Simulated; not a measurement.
Species: Fl. Configuration: [Rn] 5f14 6d10 7s2 7p2 (a chosen configuration; the ground configuration is not known).

Method: Dirac Kohn-Sham, revPBE, spin-unpolarised, spherical densities, finite nucleus; open shells fill j = l - 1/2 first; Fermi nuclear charge, rms radius 6.1 fm (estimated from 0.836 A^(1/3) + 0.57 fm); computed with a radial shooting solver on a logarithmic mesh with Libxc functionals.

Energy parts (hartree):
total: -49747.2389
kinetic: 72522.8439
electron-nucleus: -139164.5104
Hartree: 17625.1200
exchange-correlation: -730.6925

Orbitals (lengths in bohr, moments of r in powers of bohr; r(90%) holds 90 % of the orbital's charge):
orbital	occ.	eigenvalue (hartree)	<r^2>	<r>	r(90%)	small-component weight
1s1/2	2	-7383.714	0.0001322	0.009487	0.0182	2.15e-01
2s1/2	2	-1513.436	0.001869	0.03886	0.0631	5.35e-02
2p1/2	2	-1478.404	0.001187	0.02992	0.0528	5.44e-02
2p3/2	4	-1036.941	0.002335	0.04369	0.0713	4.04e-02
3s1/2	2	-407.1149	0.01242	0.1034	0.154	1.88e-02
3p1/2	2	-389.1561	0.01077	0.09524	0.146	1.90e-02
3p3/2	4	-282.1037	0.01675	0.1198	0.180	1.48e-02
3d3/2	4	-253.2000	0.01222	0.1020	0.159	1.47e-02
3d5/2	6	-235.3462	0.01373	0.1085	0.167	1.39e-02
4s1/2	2	-117.2542	0.05585	0.2219	0.319	7.37e-03
4p1/2	2	-108.2741	0.05390	0.2170	0.316	7.32e-03
4p3/2	4	-77.60116	0.07779	0.2615	0.377	5.71e-03
4d3/2	4	-63.48642	0.07358	0.2527	0.373	5.48e-03
4d5/2	6	-58.63372	0.08029	0.2643	0.389	5.15e-03
4f5/2	6	-40.13693	0.06831	0.2434	0.370	4.80e-03
4f7/2	8	-38.70099	0.07123	0.2488	0.377	4.66e-03
5s1/2	2	-30.88978	0.2148	0.4379	0.616	2.82e-03
5p1/2	2	-26.81058	0.2216	0.4437	0.629	2.72e-03
5p3/2	4	-17.92638	0.3156	0.5302	0.750	2.06e-03
5d3/2	4	-11.94663	0.3532	0.5584	0.803	1.82e-03
5d5/2	6	-10.70478	0.3856	0.5836	0.840	1.69e-03
6s1/2	2	-5.80099	0.8747	0.8862	1.24	8.64e-04
6p1/2	2	-4.28907	0.9883	0.9401	1.33	7.69e-04
5f5/2	6	-3.61322	0.5151	0.6666	0.999	1.26e-03
5f7/2	8	-3.34242	0.5398	0.6824	1.02	1.21e-03
6p3/2	4	-2.35985	1.527	1.168	1.66	5.08e-04
6d3/2	4	-0.62427	2.578	1.497	2.23	3.07e-04
7s1/2	2	-0.48244	5.524	2.211	3.22	1.38e-04
6d5/2	6	-0.46789	3.027	1.617	2.43	2.64e-04
7p1/2	2	-0.17770	9.266	2.820	4.30	8.17e-05
7p3/2	0	-0.04928	24.86	4.550	7.26	2.79e-05

The highest occupied level is 7p1/2 at -4.835 eV. The density falls to 0.001 e/bohr^3 at r = 4.45 bohr.

The run behind this took 0.31 s on one thread (processor not recorded).
